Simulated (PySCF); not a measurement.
Magnetisability: `C[PH](C)->[Co-](<-[C-]#[O+])(<-[C-]#[O+])<-[N]#[O+]`, C4H7CoNO3P

Geometry:
```
atom   x (Å)   y (Å)   z (Å)
 Co1   1.012   0.950   0.940
  N2   0.934   0.884   2.538
  O3   0.906   1.031   3.700
  C4   2.597   0.820   0.106
  O5   3.637   0.787  -0.373
  C6   0.277   2.408   0.203
  O7  -0.144   3.393  -0.205
  P8  -0.136  -0.751  -0.068
  C9  -1.914  -0.915   0.333
 C10  -0.153  -0.919  -1.891
 H11   0.244  -2.056   0.231
 H12  -2.031  -1.011   1.412
 H13  -2.343  -1.785  -0.164
 H14  -2.433  -0.013   0.008
 H15  -0.581  -0.015  -2.324
 H16   0.869  -1.024  -2.251
 H17  -0.742  -1.785  -2.194
```

Theory: GIAO B97-D/def2-SVP (def2-TZVP on Co) magnetisability, rotational g tensor and spin-rotation constants, non-relativistic, gas phase (PySCF 2.14.0). Geometry: GFN2-xTB.

**Question.** How diamagnetic is it, and how anisotropic?

**Answer.** Isotropic -1458 × 10⁻³⁰ J/T², or -87.8 × 10⁻⁶ cm³/mol; principal values -1640, -1422, -1312 × 10⁻³⁰ J/T², anisotropy 289 × 10⁻³⁰ J/T² (root of half the summed squared differences of the principal values). The susceptibility is in cgs units.

**Question.** Split it along the inertial axes a, b, c into diamagnetic and paramagnetic parts about the centre of mass, with the quadrupole moment.

**Answer.** 
```csv
axis,χ (10⁻⁶ cm³/mol),diamagnetic (10⁻⁶ cm³/mol),paramagnetic (10⁻⁶ cm³/mol),summed x² of all electrons (Å²),quadrupole Θ (D Å)
a,-83.2,-1322.4,1239.1,280.1,+8.77
b,-94.0,-1738.1,1644.1,182.1,-3.58
c,-86.2,-1960.9,1874.7,129.6,-5.19
```
Anisotropies 2χaa − χbb − χcc = +13.8 and 2χbb − χaa − χcc = -18.5 × 10⁻⁶ cm³/mol. Θ is traceless in Buckingham's convention.

**Question.** And the rotational g tensor?

**Answer.** 
| axis | rotational constant (GHz) | g | nuclear part | electronic part |
| --- | --- | --- | --- | --- |
| a | 0.9444 | -0.0226 | 0.5272 | -0.5498 |
| b | 0.7200 | -0.0111 | 0.5451 | -0.5562 |
| c | 0.6360 | -0.0118 | 0.5483 | -0.5602 |

Asymmetric top; isotopes 12C, 59Co, 1H, 14N, 16O, 31P; no vibrational averaging.

Time and hardware: the PySCF run behind this (17 atoms in its input) took 7.1 min (wall time) on one thread of Arm Neoverse N1, with a peak memory of 1.3 GiB. The host was shared with other jobs.
